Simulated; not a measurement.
The dubnium ion Db2+ inside a hard spherical wall (all orbitals vanish at R), configuration held at [Rn] 5f14 6d2 7s1 and not refilled when levels cross. All-electron calculation, scalar-relativistic Kohn-Sham, PBE, spin-polarised, spherical densities, point nucleus; open shells are filled with parallel spins first (spin-orbit coupling, left out, can overturn this in heavy ions). Program: a radial shooting solver on a logarithmic mesh with Libxc functionals. Eigenvalues in eV for spin up, with the zero of energy where the potential of the charges vanishes at infinity; a dash marks a level that is unbound or too diffuse for the functional's potential to be trusted. A positive occupied level is held by the wall or, in an anion where self-interaction has pushed it up, behind a barrier. The pressure on the wall is -dE/dV.

R (bohr)  E (hartree)  kinetic (hartree)    e(6p)    e(5f)    e(7s)    e(6d)  e(7p, empty)  e(7d, empty)  pressure (GPa)
free      -39518.8087          50228.242  -54.677  -41.041  -21.557  -19.438       -13.249             -               0
15        -39518.8087          50228.242  -54.677  -41.041  -21.557  -19.438       -13.249             -        < 0.0001
6         -39518.8016          50228.319  -54.467  -40.814  -21.318  -19.239       -12.265        -1.630           0.839
4         -39518.5781          50229.724  -52.099  -38.140  -16.603  -16.293        -2.026        20.020            58.0
2.5       -39514.6476          50249.099  -35.990  -20.950   33.016    9.314        73.048        124.84            3550
2         -39504.5220          50293.759   -6.160    4.739   119.60   53.561        184.46        259.44           22300
1.5       -39456.6285          50481.393   108.61   80.529   399.99   206.85        516.56        631.18          211000

Timing: 7 timed runs behind this took 0.46 to 0.55 s of wall time each (median 0.52 s), on one thread (processor not recorded).
